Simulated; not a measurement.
Neutral oganesson, 118 electrons, occupied as [Rn] 5f14 6d10 7s2 7p6 (a chosen configuration; the ground configuration is not known).

Method: non-relativistic Kohn-Sham, LDA (Slater exchange, Perdew-Wang correlation), spin-polarised, spherical densities, point nucleus; relativity is left out, which matters for an element this heavy; computed with a radial shooting solver on a logarithmic mesh with Libxc functionals.

Energy parts (eV):
total: -1260333.17
kinetic: 1260071.33
electron-nucleus: -2982275.21
Hartree: 479225.32
exchange-correlation: -17354.61

Orbitals (lengths in bohr, moments of r in powers of bohr):
orbital  occ.  eigenvalue (eV)       <r^4>      <r>      <r^2>
1s          2        -168361.1   1.202e-07  0.01280  0.0002187
2s          2        -30744.12  0.00001809  0.05309   0.003298
2p          6        -29987.30  0.00001106  0.04464   0.002406
3s          2        -8455.792   0.0005395   0.1298    0.01916
3p          6        -8063.773   0.0004567   0.1223    0.01727
3d         10        -7328.200   0.0002774   0.1050    0.01279
4s          2        -2479.800    0.008789   0.2658    0.07931
4p          6        -2283.340    0.008605   0.2622    0.07774
4d         10        -1912.574    0.007947   0.2526    0.07303
4f         14        -1388.384    0.006096   0.2306    0.06092
5s          2        -657.6092      0.1164   0.5111     0.2912
5p          6        -568.8841      0.1277   0.5204     0.3031
5d         10        -405.9513      0.1572   0.5414     0.3308
5f         14        -192.2520      0.2483   0.5895     0.3990
6s          2        -132.5103       1.824    1.018      1.150
6p          6         -99.8590       2.373    1.080      1.300
6d         10         -45.3547       4.870    1.266      1.806
7s          2         -15.0760       56.59    2.354      6.198
7p          6          -7.4538       123.0    2.796      8.857

The highest occupied level is 7p at -7.454 eV. The density falls to 0.001 e/bohr^3 at r = 4.91 bohr. Virial ratio -V/T = 2.00021.

Run time: the run behind this took 0.39 s (wall time) on one thread (processor not recorded).
